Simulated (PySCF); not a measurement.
Match the calculated data to a structure.

All candidates are C3H5F3O.

| technique | computed result |
| --- | --- |
| Dipole | 1.65 D [B97-2/pcSseg-2] |
| 13C NMR | chemical shifts (computed TMS as zero) by class: 137.0 (1 C), 73.5 (1 C), 16.3 (1 C) ppm [GIAO B97-2/pcSseg-2] |
| 1H NMR | chemical shifts (computed TMS as zero) by class: 4.05 (1 H), 1.50 (1 H), 1.31 (3 H) ppm [GIAO B97-2/pcSseg-2] |
| Rotational structure | rotational constants A, B, C: 3.545, 2.416, 1.980 GHz [PBE0-D3(BJ)/def2-TZVP] |
| NMR, other nuclei | isotropic shieldings of nuclei other than C and H, by class: 289 (1 O), 272 (3 F) ppm [GIAO B97-2/pcSseg-2] |

Electronic properties: PySCF, gas phase, density fitting. Levels stand in brackets. The structure is a single PBE0-D3(BJ)/def2-TZVP conformer in the gas phase; no vibrational or solvent corrections. Each NMR value is the plain mean over a class of atoms that symmetry, rotation or inversion makes alike.

**Question.** Which candidate is it?
A. `C[C@H](O)C(F)(F)F` (CF3CH(OH)CH3)
B. `OCCC(F)(F)F` (CF3(CH2)2OH)
C. `COCC(F)(F)F` (MeOCH2CF3)

**Answer.** A. It is `C[C@H](O)C(F)(F)F`. Numbering: `[CH3:1][C@H:2]([OH:3])[C:4]([F:5])([F:6])[F:7]`. Its formula, C3H5F3O, gives 0 degrees of unsaturation, so no ring and no π bond. 3 carbons fall into 3 classes; from least to most shielded: CF3 carbon [C4] (137.0 ppm), carbinol carbon (C–OH) [C2] (73.5 ppm), methyl carbon [C1] (16.3 ppm). Hydrogen classes from least to most shielded: 1 H on a carbinol carbon (C–OH), C2 (4.05 ppm), 1 H on an alcohol oxygen, O3 (1.50 ppm), 3 H on a methyl carbon, C1 (1.31 ppm). The other shieldings belong to: 289 ppm, alcohol oxygen [O3]; 272 ppm, fluorine of a CF3 group [F5/F6/F7]. The optimised geometry has point group C1 and is an asymmetric top.

The others, at the same levels:
- `COCC(F)(F)F` fails: its computed 13C shifts are 136.2 (1 C), 74.9 (1 C), 63.6 (1 C) ppm, 1H shifts are 3.69 (2 H), 3.56 (3 H) ppm and rotational constant A is 4.621 GHz (against 3.545 GHz).
- `OCCC(F)(F)F` fails: its computed 13C shifts are 136.5 (1 C), 62.5 (1 C), 42.9 (1 C) ppm, 1H shifts are 3.87 (2 H), 2.19 (2 H), 0.12 (1 H) ppm and rotational constant A is 5.046 GHz (against 3.545 GHz).

Each candidate is one conformer, not necessarily the lowest. The conformers computed, where there is a choice (atom-mapped SMILES and torsion angles):
- `[CH3:1][C@H:2]([OH:3])[C:4]([F:5])([F:6])[F:7]`: C1–C2–C4–F5 -65°, H–O3–C2–C1 179°
- `[CH3:1][O:2][CH2:3][C:4]([F:5])([F:6])[F:7]`: C1–O2–C3–C4 -83°, O2–C3–C4–F5 -174°
- `[OH:1][CH2:2][CH2:3][C:4]([F:5])([F:6])[F:7]`: O1–C2–C3–C4 -178°, C2–C3–C4–F5 179°, H–O1–C2–C3 -70°

Wall-clock times with 12 atoms in the input: B97-2/pcSseg-2 NMR shielding (3 runs), 37 to 43 s each; PBE0-D3(BJ)/def2-TZVP geometry optimisation (3 runs), 2.8 to 3.5 min each. They ran on one thread of various AMD EPYC and Arm Neoverse processors. This isn't a like-for-like benchmark. The hosts were shared, so the times are rough.
